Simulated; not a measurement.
Reaction (homolysis of the B–C bond): `CB(Cl)O[SiH3]` → `[SiH3]O[B]Cl`• + `[CH3]`•

Gas-phase electronic energies from the program, PBE0-D4/def2-TZVP geometries. CBS: MP2 limit from def2 TZ/QZ plus the TZ coupled-cluster correction, frozen cores. This one scheme is used for every species. DFT in def2-TZVPP. B3LYP here is the variant with VWN-RPA as its local correlation; programs differ in this. Open shells (•) are unrestricted, without spin–orbit coupling. Each species was taken in one conformer, which may not be the lowest.

(1) What is ΔE at CCSD(T)/CBS? (Estimate.)

(2) What do these levels give: revPBE-D4, r2SCAN-D4, PBE0-D4, B3LYP-D4, CAM-B3LYP, CCSD/def2-SVP, CCSD(T)/def2-SVP, HF/def2-TZVPP, MP2/def2-TZVPP, SCS-MP2/def2-TZVPP, MP2/CBS(def2), CCSD/CBS(def2)? (Best estimate.)

Largest T1 diagnostic among the species: 0.015.

Results:

(1) The calculation gave: +110.4 kcal/mol.

(2) Computed: revPBE-D4 105.0, r2SCAN-D4 102.6, PBE0-D4 107.7, B3LYP-D4 105.8, CAM-B3LYP 105.7, CCSD/def2-SVP 106.4, CCSD(T)/def2-SVP 107.7, HF/def2-TZVPP 80.9, MP2/def2-TZVPP 111.3, SCS-MP2/def2-TZVPP 110.2, MP2/CBS(def2) 113.5, CCSD/CBS(def2) 108.3 kcal/mol.

At CCSD(T), def2-SVP lies −2.7 kcal/mol from the extrapolated value and def2-TZVPP −2.2 kcal/mol: correlation converges slowly with the basis, and small sets miss more of it in the bonded molecule than in its fragments. From BLYP to BHLYP (50 % exact exchange), in def2-TZVPP and without D4, ΔE moves by +3.0 kcal/mol. The D4 term adds +3.2 kcal/mol with B3LYP and +1.7 kcal/mol with PBE0; it sums over pairs of atoms, weighted by their polarisabilities, and B3LYP, whose exchange is more repulsive, gets the larger term.

Wall times of runs on species here (4 to 11 atoms): revPBE-D4/def2-TZVPP single point (3 runs), 0.4 to 4.2 s each; PBE0-D4/def2-TZVPP single point (3 runs), 0.35 to 5.5 s each; B3LYP-D4/def2-TZVPP single point (3 runs), 0.45 to 6.5 s each; CCSD(T)/def2-SVP single point (3 runs), 0.4 to 7.5 s each; PBE0-D4/def2-TZVP relaxation (3 runs), 1.4 to 55 s each; CCSD(T)/def2-TZVPP single point (3 runs), 1.1 s to 3.2 min each. They ran on 2 to 4 threads (processor not recorded). The program was a development build.
